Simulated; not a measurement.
Excited configurations of the rutherfordium ion Rf+: one electron is placed in a higher orbital outside [Rn] 5f14 7s2. The ground configuration is [Rn] 5f14 6d1 7s2. Method: Dirac Kohn-Sham, PBE, spin-unpolarised, spherical densities, point nucleus; open shells fill j = l - 1/2 first; computed with a radial shooting solver on a logarithmic mesh with Libxc functionals. Excitation = E - E(ground); binding = E(ion) - E, where the ion is the core of charge +2; n* = 2/sqrt(2 binding) in atomic units, and the quantum defect is n - n*.

[
 {"outer orbital": "6f5/2", "excitation (eV)": "10.634", "binding (eV)": "3.709", "n*": "3.831", "quantum defect": "2.169", "<r> (bohr)": "7.941"},
 {"outer orbital": "7p1/2", "excitation (eV)": "2.651", "binding (eV)": "11.692", "n*": "2.157", "quantum defect": "4.843", "<r> (bohr)": "3.587"},
 {"outer orbital": "7d3/2", "excitation (eV)": "9.127", "binding (eV)": "5.216", "n*": "3.230", "quantum defect": "3.770", "<r> (bohr)": "6.705"},
 {"outer orbital": "7f5/2", "excitation (eV)": "11.788", "binding (eV)": "2.556", "n*": "4.615", "quantum defect": "2.385", "<r> (bohr)": "13.62"}
]

The Delta-SCF ionisation energy is 14.343 eV (NIST Atomic Spectra Database: 14.35 eV, theoretical). Self-interaction in the functional shifts the binding energies and quantum defects, so they are the method's values and not measured ones. Spin polarisation and multiplet splitting are left out, so open shells lie too high by an amount that depends on their filling.

Beside tabulated values, note that spin-unpolarised runs miss the spin-polarisation part of the exchange energy of open shells.

Run times: 6 timed runs behind this took 0.2 to 0.24 s of wall time each (median 0.23 s), on one thread (processor not recorded).
